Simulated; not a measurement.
Saddle point of C₂H₇AlO, closed shell (C₂H₇AlO ([CH3][Al]([CH3])[OH]) → CH₃AlO ([CH3][Al][O]) + CH₄; bonds formed: C2–H4; bonds broken: Al1–C2, O3–H4), PBE0-D4/def2-TZVP structure:

```
atom    x (Å)    y (Å)    z (Å)
 Al1  -0.3323  -0.7285  -0.4004
  C2   0.8117  -0.1037   1.3702
  O3  -0.2141  -2.2706   0.1164
  H4   0.4454  -1.2980   1.0109
  C5  -0.8380   0.7452  -1.5463
  H6   0.0619   0.6077   1.7307
  H7   1.5812   0.4269   0.7996
  H8   1.3083  -0.5063   2.2561
  H9   0.0404   1.2886  -1.9047
 H10  -1.3895   0.3807  -2.4166
 H11  -1.4752   1.4581  -1.0161
```

Energies are electronic, without zero-point energy. Barriers and step energies count from the start structure reached by relaxing down the imaginary mode; all methods use the PBE0-D4 structures, on which another method's saddle can fall below an end. Program: an electronic-structure code. Basis: def2-TZVPP, with def2-QZVPP for the basis limit. Cores are frozen in the correlated methods. B3LYP uses VWN-RPA correlation. Extrapolation: Hartree–Fock as exp(−7.88 √X), correlation as X^−2.97.

| method | barrier (eV) | step energy (eV) |
| --- | --- | --- |
| SPW92 | 2.320 | 2.146 |
| PBE-D4 | 2.445 | 1.926 |
| BLYP-D4 | 2.534 | 1.782 |
| r2SCAN-D4 | 2.631 | 2.130 |
| B97M-V | 2.816 | 2.147 |
| PBE0-D4 | 2.747 | 2.232 |
| B3LYP-D4 | 2.773 | 2.057 |
| r2SCAN0-D4 | ? | 2.341 |
| BHLYP-D4 | ? | 2.363 |
| CAM-B3LYP-D4 | 2.870 | 2.211 |
| wB97X-V | 2.887 | 2.262 |
| wB97M-V | 2.851 | 2.217 |
| B2PLYP | ? | 2.031 |
| PBE-QIDH | 2.862 | 2.289 |
| RPA on PBE | 2.797 | 1.996 |
| HF | 3.607 | 2.600 |
| MP2 | 2.738 | 2.049 |
| CCSD | 3.018 | 2.266 |
| CCSD(T) | 2.864 | 2.143 |

(1) Fill in the withheld barriers. (Judge from chemistry; the value comes from the calculation.)

No T1 diagnostic of these runs exceeds 0.020.

Results:

(1) By the calculation: B2PLYP 2.767; r2SCAN0-D4 2.850; BHLYP-D4 3.104 eV. Each is the energy of the saddle less that of the start structure, by the same method.

For comparison, the barrier by CCSD(T) at an estimated basis limit (MP2 extrapolated from triple and quadruple zeta, plus CCSD(T) − MP2 in triple zeta) is 2.853 eV.

Labels in which every atom is bracketed show which atoms are joined, not bond orders.

For scale, one of the runs: CCSD(T)/def2-TZVPP, 233 basis functions (an equivalent command: `dft run in.yaml --threads 4`). Hardware: 4 CPU threads, shared host. Wall time 76 s; peak host memory 4.1 GiB.
